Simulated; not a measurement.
**Nudged elastic band run: ClGaH5Si**

input.yaml

```yaml
crystal:
  periodic: [false, false, false]
  atoms:
    - { symbol: Ga, position_ang: [-0.001589, 0.000219, -0.523651] }
    - { symbol: Cl, position_ang: [-0.00437, 0.000862, 1.635893] }
    - { symbol: H, position_ang: [1.410154, 0.0, -1.184079] }
    - { symbol: H, position_ang: [-1.411616, 1.7e-05, -1.18773] }
    - { symbol: Si, position_ang: [0.004718, -0.000716, 5.48547] }
    - { symbol: H, position_ang: [-0.767289, -1.196485, 5.94066] }
    - { symbol: H, position_ang: [1.421099, -0.067185, 5.95712] }
    - { symbol: H, position_ang: [-0.651107, 1.263286, 5.938517] }
magnetization:
  spin_polarized: true
  initial_magnetization: 1
basis:
  gaussian: { orbitals: def2-SVP }
hamiltonian:
  xc: pbe0
neb:
  order_check: false
  images: 7
  f_tol: 0.03
  max_iterations: 60
  final_atoms:
    - { symbol: Ga, position_ang: [-0.00054805, 0.00075695, -0.81441411] }
    - { symbol: Cl, position_ang: [0.00138981, -0.00020212, 3.27735884] }
    - { symbol: H, position_ang: [1.38057515, -0.00031129, -1.61781515] }
    - { symbol: H, position_ang: [-1.38136986, -0.00026293, -1.61833108] }
    - { symbol: Si, position_ang: [0.00020282, -2.911e-05, 5.34689187] }
    - { symbol: H, position_ang: [-0.76125302, -1.18546935, 5.82918194] }
    - { symbol: H, position_ang: [1.40716675, -0.06642984, 5.83029132] }
    - { symbol: H, position_ang: [-0.64616359, 1.25194568, 5.82903638] }
  initial_path:
    images:
      - { positions_ang: [[-0.001589, 0.000219, -0.523651], [-0.00437, 0.000862, 1.635893], [1.410154, 0.0, -1.184079], [-1.411616, 1.7e-05, -1.18773], [0.004718, -0.000716, 5.48547], [-0.767289, -1.196485, 5.94066], [1.421099, -0.067185, 5.95712], [-0.651107, 1.263286, 5.938517]] }
      - { positions_ang: [[-0.00118398, 0.00016198, -0.39273825], [-0.00327675, 0.00064622, 1.84941975], [1.39752548, -2.9e-06, -1.08430542], [-1.39860202, 9.86e-06, -1.08705133], [0.00353241, -0.00053533, 5.3441025], [-0.76137422, -1.18688669, 5.80734383], [1.40949178, -0.0666117, 5.81969393], [-0.64611271, 1.25321656, 5.80573499]] }
      - { positions_ang: [[-0.00077896, 0.00010497, -0.2618255], [-0.00218349, 0.00043045, 2.0629465], [1.38489697, -5.8e-06, -0.98453184], [-1.38558803, 2.72e-06, -0.98637266], [0.00234681, -0.00035467, 5.202735], [-0.75545944, -1.17728838, 5.67402766], [1.39788457, -0.0660384, 5.68226785], [-0.64111842, 1.24314712, 5.67295299]] }
      - { positions_ang: [[-0.00037394, 4.795e-05, -0.13091275], [-0.00109024, 0.00021467, 2.27647325], [1.37226845, -8.7e-06, -0.88475826], [-1.37257405, -4.42e-06, -0.88569399], [0.00116122, -0.000174, 5.0613675], [-0.74954466, -1.16769007, 5.54071149], [1.38627735, -0.0654651, 5.54484178], [-0.63612414, 1.23307767, 5.54017098]] }
      - { positions_ang: [[3.109e-05, -9.07e-06, 0.0], [3.02e-06, -1.11e-06, 2.49], [1.35963993, -1.16e-05, -0.78498467], [-1.35956007, -1.156e-05, -0.78501532], [-2.437e-05, 6.66e-06, 4.92], [-0.74362988, -1.15809177, 5.40739532], [1.37467013, -0.0648918, 5.4074157], [-0.63112985, 1.22300823, 5.40738898]] }
      - { positions_ang: [[-0.0001137, 0.00018244, -0.20360353], [0.00034972, -5.136e-05, 2.68683971], [1.36487374, -8.652e-05, -0.99319229], [-1.36501252, -7.44e-05, -0.99334426], [3.242e-05, -2.28e-06, 5.02672297], [-0.74803567, -1.16493616, 5.51284198], [1.38279429, -0.06527631, 5.51313461], [-0.63488828, 1.23024259, 5.51280083]] }
      - { positions_ang: [[-0.00025848, 0.00037394, -0.40720706], [0.00069641, -0.00010161, 2.88367942], [1.37010754, -0.00016144, -1.20139991], [-1.37046496, -0.00013724, -1.2016732], [8.922e-05, -1.122e-05, 5.13344594], [-0.75244145, -1.17178056, 5.61828863], [1.39091844, -0.06566082, 5.61885351], [-0.63864672, 1.23747696, 5.61821268]] }
      - { positions_ang: [[-0.00040326, 0.00056545, -0.61081059], [0.00104311, -0.00015186, 3.08051913], [1.37534135, -0.00023636, -1.40960753], [-1.37591741, -0.00020009, -1.41000214], [0.00014602, -2.016e-05, 5.2401689], [-0.75684724, -1.17862495, 5.72373528], [1.39904259, -0.06604533, 5.72457242], [-0.64240516, 1.24471132, 5.72362453]] }
      - { positions_ang: [[-0.00054805, 0.00075695, -0.81441411], [0.00138981, -0.00020212, 3.27735884], [1.38057515, -0.00031129, -1.61781515], [-1.38136986, -0.00026293, -1.61833108], [0.00020282, -2.911e-05, 5.34689187], [-0.76125302, -1.18546935, 5.82918194], [1.40716675, -0.06642984, 5.83029132], [-0.64616359, 1.25194568, 5.82903638]] }
```

Launched with:

```bash
$ dft run input.yaml --threads 4 --pin off --max-ram 5120MiB --backend cpu --events-out ev --progress --plain --runs-dir out
```

Output, in part (warnings, iteration lines, the closing report on the highest movable image, with atoms numbered from 0):

```
NEB end point (image 0): max|allowed force component| = 5.668e-3 eV/Å (the criterion of neb.relax_end_points is 1.000e-2)
NEB end point (image 8): max|allowed force component| = 1.454e-2 eV/Å (the criterion of neb.relax_end_points is 1.000e-2)
NEB iter   1: max|band force component| = 1.940e0 eV/Å  barrier→ = 0.6543 eV  barrier← = 0.5327 eV  Δτ_max = 0.1732 Å  (266 SCF iters)
NEB iter   2: max|band force component| = 1.691e0 eV/Å  barrier→ = 0.6572 eV  barrier← = 0.5356 eV  Δτ_max = 0.1306 Å  (212 SCF iters)
NEB iter   3: max|band force component| = 2.571e0 eV/Å  barrier→ = 0.5635 eV  barrier← = 0.4420 eV  Δτ_max = 0.0645 Å  (203 SCF iters)
NEB iter   4: max|band force component| = 6.925e-1 eV/Å  barrier→ = 0.4785 eV  barrier← = 0.3570 eV  CI = image 4  Δτ_max = 0.1297 Å  (194 SCF iters)
NEB iter   5: max|band force component| = 4.704e-1 eV/Å  barrier→ = 0.5967 eV  barrier← = 0.4751 eV  CI = image 4  Δτ_max = 0.1903 Å  (194 SCF iters)
NEB iter   6: max|band force component| = 7.032e-1 eV/Å  barrier→ = 0.5616 eV  barrier← = 0.4401 eV  CI = image 4  Δτ_max = 0.0951 Å  (190 SCF iters)
NEB iter   7: max|band force component| = 3.039e-1 eV/Å  barrier→ = 0.5995 eV  barrier← = 0.4780 eV  CI = image 4  Δτ_max = 0.0728 Å  (185 SCF iters)
NEB iter   8: max|band force component| = 3.064e-1 eV/Å  barrier→ = 0.5986 eV  barrier← = 0.4770 eV  CI = image 4  Δτ_max = 0.0364 Å  (187 SCF iters)
NEB iter   9: max|band force component| = 3.780e-2 eV/Å  barrier→ = 0.6058 eV  barrier← = 0.4842 eV  CI = image 4  Δτ_max = 0.0025 Å  (179 SCF iters)
NEB iter  10: max|band force component| = 1.901e-2 eV/Å  barrier→ = 0.6057 eV  barrier← = 0.4841 eV  CI = image 4  Δτ_max = 0.0000 Å  (381 SCF iters)
Total energy: -72830.68767433 eV, -2676.4784056184 hartree
Atom 0 at    -0.001153    -0.001297     0.030988 Å, force    -0.000359    -0.002624    -0.019790 eV/Å
Atom 1 at     0.000000    -0.001454     2.514448 Å, force     0.000607    -0.001276     0.001678 eV/Å
Atom 2 at     1.396736     0.000975    -0.716420 Å, force    -0.003637     0.001427     0.003032 eV/Å
Atom 3 at    -1.397886     0.001026    -0.718654 Å, force     0.003375     0.001452     0.003037 eV/Å
Atom 4 at     0.001825     0.000029     4.888436 Å, force     0.000230     0.000790     0.010990 eV/Å
Atom 5 at    -0.765188    -1.191627     5.352409 Å, force    -0.000399    -0.000339     0.000050 eV/Å
Atom 6 at     1.415140    -0.066570     5.359202 Å, force     0.000601     0.000025     0.001126 eV/Å
Atom 7 at    -0.649474     1.258916     5.351790 Å, force    -0.000418     0.000544    -0.000124 eV/Å
Dipole moment:     0.000224    -0.000008    -0.062208 e Å
```

It converged. A vibrational analysis at the climbing image gives 2 clearly imaginary modes (371i, 326i cm⁻¹): a point of higher order, so a lower path passes nearby.

Final band (atoms are numbered from 1 in the order of the input):

```
image  path coordinate (Å)  energy (eV)  Ga1–Cl2 (Å)  Cl2–Si5 (Å)
    0                 0.00         0.00         2.16         3.85
    1                 0.45         0.01         2.16         3.54
    2                 0.91         0.05         2.16         3.23
    3                 1.36         0.19         2.18         2.91
    4                 1.81         0.61         2.48         2.37
    5                 2.31         0.27         3.02         2.09
    6                 2.81         0.16         3.37         2.07
    7                 3.32         0.13         3.73         2.07
    8                 3.82         0.12         4.09         2.07
```

Run time: 110 s on 4 threads of Intel(R) Xeon(R) CPU @ 2.60GHz (Ice Lake), on a shared host, peak memory 0.34 GiB.
